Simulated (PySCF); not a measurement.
**Gas-phase XPS of Ga(NH3)Me3, computed**

Compound: Ga(NH3)Me3, C3H12GaN.
Cartesian coordinates in Å at the PBE0-D3(BJ)/def2-SVP level; atoms count from 1:
```
atom  x, y, z in Å
Ga1    0.0032    0.0013   -0.3265
N2    -0.0029   -0.0228    1.8521
H3    -0.9527    0.0608    2.2137
H4     0.5421    0.7510    2.2317
H5     0.3924   -0.8883    2.2186
C6     1.9764    0.0207   -0.6153
H7     2.2056   -0.0359   -1.6925
H8     2.4789   -0.8395   -0.1413
H9     2.4504    0.9418   -0.2370
C10   -0.9949    1.7046   -0.6057
H11   -1.0267    1.9578   -1.6785
H12   -0.5213    2.5589   -0.0932
H13   -2.0419    1.6408   -0.2649
C14   -0.9803   -1.7044   -0.6413
H15   -1.9699   -1.7082   -0.1537
H16   -0.4248   -2.5885   -0.2868
H17   -1.1621   -1.8507   -1.7190
```

The calculation used delta-SCF UKS SCAN, pcX-2 on the ionised atom, pcseg-1 elsewhere, spin-free X2C (PySCF). These are vertical core ionisation energies against the vacuum level, from separate self-consistent calculations with and without the core hole.

Q: Give the core binding energies atom by atom.

A: 
| atom(s) | environment | level | binding energy (eV) | count |
| --- | --- | --- | --- | --- |
| N2 | nitrogen bonded to Ga and 3 H | N 1s | 406.99 | 1 |
| C6/C10/C14 | carbon bonded to Ga and 3 H | C 1s | 288.90 | 3 |

Q: Which effective nuclear charge Zeff reproduces each element's mean 1s value in the hydrogen-like formula E = 13.606 eV × Zeff²?

A: C (Z = 6): mean 288.9 eV, Zeff = 4.61, Z − Zeff = 1.39; N (Z = 7): mean 407.0 eV, Zeff = 5.47, Z − Zeff = 1.53. Means run over the listed sites, weighted by atom count.

Q: Which photon energy gives electrons from C 1s of C6/C10/C14 a kinetic energy of 100 eV, and what is their de Broglie wavelength?

A: hν = 288.90 + 100 = 388.90 eV, recoil neglected; λ = 12.264 Å/√(E/eV) = 1.23 Å.

Atoms equivalent by their bonding share one computed value, that of the first of them. No level of gallium is listed. Isolated species at its PBE0-D3(BJ)/def2-SVP geometry, gas phase.

The PySCF run behind this (17 atoms in its input) took 20 s (wall time) on one thread of Arm Neoverse V1, with a peak memory of 0.56 GiB. The host was shared with other jobs.
